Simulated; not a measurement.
Reaction (cleavage of the Si–Si bond): `[SiH3][Si]1([SiH3])BC1` + `CS[Si]O` → `CS[Si]O[SiH3]` + `[SiH3][SiH]1BC1`

Computed with an electronic-structure code on PBE0-D4/def2-TZVP structures; ΔE is electronic, products minus reactants. CCSD(T)/CBS is the MP2 limit (def2-TZVPP, def2-QZVPP) plus CCSD(T) − MP2 in def2-TZVPP, frozen cores. This one scheme is used for every species. Functionals use def2-TZVPP. B3LYP here is the variant with VWN-RPA as its local correlation; programs differ in this. Each species was taken in one conformer, which may not be the lowest.

```
             level  ΔE (kJ/mol)
             B3LYP        -79.6
SCS-MP2/def2-TZVPP        -85.9
```

Q: What does CCSD(T)/CBS give? (Best estimate.)

A: the program gave: -75.4 kJ/mol. The listed levels differ from it by -4.2, -10.5 kJ/mol.

Largest T1 diagnostic among the species: 0.015.

In def2-TZVPP, CCSD(T) changes the Hartree–Fock value by +26.6 kJ/mol (the triples alone add +4.3 kJ/mol) and MP2 changes it by +23.9 kJ/mol. From PBE to PBE0 (25 % exact exchange), in def2-TZVPP and without D4, ΔE moves by −7.0 kJ/mol.

CCSD(T)/CBS has its own doubt, a few kJ/mol and more with outer-core shells, so smaller differences from it don't rank the levels.

Wall times of runs on species here (8 to 14 atoms): PBE0-D4/def2-TZVPP single point (4 runs), 2.6 to 4 s each on 2 to 4 threads; CCSD(T)/def2-TZVPP single point (4 runs), 15 s to 7.4 min each on 2 to 4 threads, plus one NVIDIA H100 GPU for one of the runs. They ran on various AMD EPYC, Arm Neoverse and Intel Xeon processors. The hosts and some GPUs were shared, and the program was a development build.
